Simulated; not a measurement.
Xe23+, 31 electrons, occupied as [Ar] 3d9.5 4s2 4p1 5s0.5 (fractional occupations, a model configuration).

Method: Dirac Kohn-Sham, XLYP, spin-unpolarised, spherical densities, point nucleus; open shells fill j = l - 1/2 first; computed with a radial shooting solver on a logarithmic mesh with Libxc functionals.

Energy parts (eV):
part                       energy
total                 -195765.006
kinetic                208447.495
electron-nucleus      -452786.005
Hartree                 53002.151
exchange-correlation    -4428.647

Orbitals (lengths in bohr, moments of r in powers of bohr; r(max) is where P^2 peaks):
\begin{tabular}{lrrrrr}
orbital & occ. & eigenvalue (eV) & r(max) & <1/r> & small-component weight \\ \hline
1s1/2 & 2 & -35102.06 & 0.01715 & 58.13 & 3.97e-02 \\
2s1/2 & 2 & -6077.930 & 0.09701 & 13.62 & 8.53e-03 \\
2p1/2 & 2 & -5758.488 & 0.07430 & 13.59 & 8.56e-03 \\
2p3/2 & 4 & -5432.511 & 0.07917 & 12.49 & 8.11e-03 \\
3s1/2 & 2 & -1778.341 & 0.2766 & 4.948 & 2.63e-03 \\
3p1/2 & 2 & -1646.547 & 0.2627 & 4.866 & 2.58e-03 \\
3p3/2 & 4 & -1582.090 & 0.2732 & 4.595 & 2.46e-03 \\
3d3/2 & 4 & -1353.684 & 0.2199 & 4.463 & 2.34e-03 \\
3d5/2 & 5.5 & -1339.753 & 0.2229 & 4.394 & 2.31e-03 \\
4s1/2 & 2 & -782.2990 & 0.6138 & 2.289 & 1.02e-03 \\
4p1/2 & 1 & -730.6410 & 0.6172 & 2.225 & 9.78e-04 \\
4p3/2 & 0 & -712.2098 & 0.6347 & 2.142 & 9.48e-04 \\
4d3/2 & 0 & -626.8592 & 0.6311 & 2.025 & 8.66e-04 \\
4d5/2 & 0 & -623.0157 & 0.6361 & 2.006 & 8.58e-04 \\
5s1/2 & 0.5 & -440.4067 & 1.122 & 1.314 & 5.31e-04 \\
5p1/2 & 0 & -416.8003 & 1.147 & 1.279 & 5.12e-04 \\
5p3/2 & 0 & -409.0021 & 1.171 & 1.242 & 5.00e-04 \\
\end{tabular}

The highest occupied level is 5s1/2 at -440.41 eV. The configuration is held as typed, so some empty levels lie below it. Summed over all electrons, <r^2> = 3.782 bohr^2, which gives a Langevin (diamagnetic) susceptibility term of -3 x 10^-6 cm^3/mol.

Cost: the calculation behind this took 0.12 s of wall time on one thread (processor not recorded).
